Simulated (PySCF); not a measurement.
Magnetic susceptibility: Cu(CNMe)Cl (SMILES C[N+]#[C-]->[Cu][Cl])

Cartesian coordinates in Å; atom numbers follow the order of the lines, from 1:
```xyz
8

Cu   -0.009    0.011   -2.640
C    -0.006    0.006   -0.855
N     0.005   -0.004    0.308
C     0.005   -0.007    1.694
H     0.288    0.982    2.059
H     0.721   -0.748    2.055
H    -0.993   -0.258    2.057
Cl   -0.010    0.019   -4.678
```

Method used: PySCF 2.14.0, GIAO BP86/def2-SVP (def2-TZVP on Cu) magnetisability, rotational g tensor and spin-rotation constants, non-relativistic, gas phase. Geometry: GFN2-xTB.

(1) What are the magnetisability and the molar susceptibility?

(2) Split it along the inertial axes a, b, c into diamagnetic and paramagnetic parts about the centre of mass, with the quadrupole moment.

(3) And the rotational g tensor?

Results:

(1) Isotropic -1150 × 10⁻³⁰ J/T², or -69.2 × 10⁻⁶ cm³/mol; principal values -1331, -1059, -1059 × 10⁻³⁰ J/T², anisotropy 273 × 10⁻³⁰ J/T² (root of half the summed squared differences of the principal values). The susceptibility is in cgs units.

(2) 
```
axis  χ (10⁻⁶ cm³/mol)  diamagnetic (10⁻⁶ cm³/mol)  paramagnetic (10⁻⁶ cm³/mol)  summed x² of all electrons (Å²)  quadrupole Θ (D Å)
   a             -80.2                       -89.7                          9.5                            316.9              +13.16
   b             -63.8                     -1389.2                       1325.4                             10.6               -6.58
   c             -63.8                     -1389.2                       1325.4                             10.6               -6.58
```
Anisotropies 2χaa − χbb − χcc = -32.8 and 2χbb − χaa − χcc = +16.4 × 10⁻⁶ cm³/mol. Θ is traceless in Buckingham's convention.

(3) 
| axis | rotational constant (GHz) | g | nuclear part | electronic part |
| --- | --- | --- | --- | --- |
| a | 157.7386 | +0.2926 | 0.9993 | -0.7067 |
| b | 0.8790 | -0.0003 | 0.5470 | -0.5473 |
| c | 0.8790 | -0.0003 | 0.5470 | -0.5473 |

Prolate top; isotopes 12C, 35Cl, 63Cu, 1H, 14N; no vibrational averaging.

Timing: the PySCF run behind this (8 atoms in its input) took 18 s of wall time on one thread of AMD EPYC 7B13, with a peak memory of 0.95 GiB. The host was shared with other jobs.
